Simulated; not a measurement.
Reaction (formal exchange of groups at a Ge–F bond): `[F][GeH2][GeH3]` + `O[CH2][GeH2][SiH3]` → `[SiH3][GeH2][GeH2][GeH3]` + `OCF`

Calculated with an electronic-structure code (gas phase, PBE0-D4/def2-TZVP geometries, no zero-point term in ΔE). CCSD(T)/CBS is the MP2 limit (def2-TZVPP, def2-QZVPP) plus CCSD(T) − MP2 in def2-TZVPP, frozen cores. DFT in def2-TZVPP. B3LYP here is the variant with VWN-RPA as its local correlation; programs differ in this. For Ge outer-core shells are correlated without core-valence functions, which leaves a few kJ/mol of doubt a bond. Scalar relativity is left out up to krypton. One conformer a species, not always the lowest.

`[F][GeH2][GeH3]`:

Cartesian coordinates in Å:
```
F 1.463 -1.809 -0.239
Ge -0.114 -1.085 -0.467
Ge 0.015 1.151 0.461
H -0.365 -1.120 -1.985
H -1.101 -2.012 0.264
H 0.347 1.073 1.957
H -1.343 1.848 0.280
H 1.098 1.954 -0.270
```

`O[CH2][GeH2][SiH3]`:

Cartesian coordinates in Å:
```
O 0.647 2.293 1.145
C 0.641 0.889 0.980
Ge -0.464 0.457 -0.596
Si -0.522 -1.903 -0.924
H 1.184 2.512 1.911
H 0.216 0.375 1.852
H 1.650 0.489 0.816
H 0.134 1.149 -1.834
H -1.889 0.995 -0.374
H -1.350 -2.247 -2.110
H -1.100 -2.578 0.270
H 0.853 -2.431 -1.137
```

`[SiH3][GeH2][GeH2][GeH3]`:

Z-matrix (Å, degrees):
```
Si
Ge 1 2.378
H 1 1.487 2 111.4
H 1 1.487 2 109.7 3 120.7
H 1 1.487 2 109.3 3 -120.4
Ge 2 2.426 1 109.8 3 -178.8
H 2 1.541 1 109.8 3 61.9
H 2 1.540 1 110.6 3 -57.0
Ge 6 2.423 2 109.8 1 -53.9
H 6 1.540 2 110.5 1 -175.3
H 6 1.540 2 109.3 1 66.1
H 9 1.538 6 109.9 2 -55.6
H 9 1.538 6 109.7 2 63.5
H 9 1.538 6 111.3 2 -176.2
```

`OCF`:

Z-matrix (Å, degrees):
```
C
F 1 1.381
O 1 1.370 2 111.1
H 1 1.091 2 107.8 3 -117.4
H 1 1.096 2 106.3 3 123.2
H 3 0.962 1 109.3 2 70.7
```

| level | ΔE (kJ/mol) |
| --- | --- |
| PBE0-D4 | 4.6 |
| B3LYP-D4 | 14.2 |
| ωB97M-V | 16.5 |
| B2PLYP | 21.1 |
| PBE | 10.0 |
| r2SCAN | 13.1 |
| CCSD/def2-TZVPP | 16.9 |
| HF/CBS(def2) | 29.5 |

Q: What does CCSD(T)/CBS give? (An estimate is asked.)

A: the program gave: +17.0 kJ/mol. The listed levels differ from it by -12.4, -2.8, -0.5, 4.1, -7.0, -3.9, -0.1, 12.5 kJ/mol.

Largest T1 diagnostic among the species: 0.012.

The D4 term adds −6.7 kJ/mol with B3LYP and −4.1 kJ/mol with PBE0; it sums over pairs of atoms, weighted by their polarisabilities, and B3LYP, whose exchange is more repulsive, gets the larger term. In def2-TZVPP, CCSD(T) changes the Hartree–Fock value by −9.7 kJ/mol (the triples alone add −1.8 kJ/mol) and MP2 changes it by −6.4 kJ/mol.

CCSD(T)/CBS has its own doubt, a few kJ/mol and more with outer-core shells, so smaller differences from it don't rank the levels.

Wall times of runs on species here (6 to 14 atoms): PBE0-D4/def2-TZVPP single point (4 runs), 0.9 to 8 s each on 2 to 4 threads, plus one NVIDIA H100 GPU for one of the runs; B97M-V/def2-TZVPP single point (3 runs), 2.7 to 6.5 s each on 2 to 4 threads, plus one NVIDIA H100 GPU for one of the runs; PBE0-D4/def2-TZVP relaxation (4 runs), 6.5 to 31 s each on 2 to 4 threads, plus one NVIDIA H100 GPU for one of the runs; PBE0-D4/def2-TZVP vibrational analysis (3 runs), 24 s to 2.6 min each on 2 to 4 threads, plus one NVIDIA H100 GPU for one of the runs. The processor was Arm Neoverse V2 (where recorded). Some hosts and some GPUs were shared with other jobs. The program was a development build.
